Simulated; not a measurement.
Ac2+, 87 electrons, occupied as [Rn] 7s1 (the NIST ground configuration).

Calculated with a radial shooting solver on a logarithmic mesh with Libxc functionals: non-relativistic Kohn-Sham, PBE, spin-polarised, spherical densities, point nucleus; open shells are filled with parallel spins first (spin-orbit coupling, left out, can overturn this in heavy ions); relativity is left out, which matters for an element this heavy.

Energy parts (hartree):
| part | energy |
|---|---|
| total | -23725.4695 |
| kinetic | 23720.5433 |
| electron-nucleus | -56251.5528 |
| Hartree | 9217.5068 |
| exchange-correlation | -411.9668 |

Orbitals (lengths in bohr, moments of r in powers of bohr; <r^-3> diverges for s and p1/2; r(90%) holds 90 % of the orbital's charge):
orbital  occ.  eigenvalue (hartree)  r(90%)  <r^-3>      <r>
1s up       1             -3445.763  0.0302       -  0.01699
1s down     1             -3445.763  0.0302       -  0.01699
2s up       1             -593.4269   0.109       -  0.07123
2s down     1             -593.4268   0.109       -  0.07123
2p up       3             -573.4099  0.0969   25360  0.06009
2p down     3             -573.4098  0.0969   25360  0.06009
3s up       1             -147.9036   0.259       -   0.1779
3s down     1             -147.9035   0.259       -   0.1779
3p up       3             -138.1949   0.251    5692   0.1688
3p down     3             -138.1948   0.251    5692   0.1688
3d up       5             -120.0636   0.226    1031   0.1465
3d down     5             -120.0634   0.226    1031   0.1465
4s up       1             -36.72730   0.544       -   0.3822
4s down     1             -36.72701   0.544       -   0.3822
4p up       3             -32.31049   0.551    1439   0.3824
4p down     3             -32.31018   0.551    1439   0.3824
4d up       5             -24.09831   0.562   237.4   0.3805
4d down     5             -24.09800   0.562   237.4   0.3805
4f up       7             -12.78743   0.577   59.29   0.3719
4f down     7             -12.78712   0.577   59.29   0.3719
5s up       1              -8.23917    1.13       -   0.8024
5s down     1              -8.23845    1.13       -   0.8023
5p up       3              -6.58661    1.20   324.7   0.8411
5p down     3              -6.58580    1.20   324.7   0.8410
5d up       5              -3.73840    1.38   43.35   0.9509
5d down     5              -3.73723    1.38   43.36   0.9507
6s up       1              -1.69710    2.53       -    1.785
6s down     1              -1.69308    2.52       -    1.782
6p up       3              -1.23923    2.86   53.66    1.998
6p down     3              -1.23354    2.84   54.10    1.990
7s up       1              -0.50143    5.68       -    4.043
7s down     0              -0.47119    5.54       -    3.954

The highest occupied level is 7s up at -13.645 eV. The electron density at the nucleus is 5.083e+05 e/bohr^3. Spin moment in Bohr magnetons: 1. Virial ratio -V/T = 2.00021. Summed over all electrons, <r^2> = 74.13 bohr^2, which gives a Langevin (diamagnetic) susceptibility term of -58.7 x 10^-6 cm^3/mol.

Cost: the run behind this needed 0.23 s of wall time on one thread (processor not recorded).
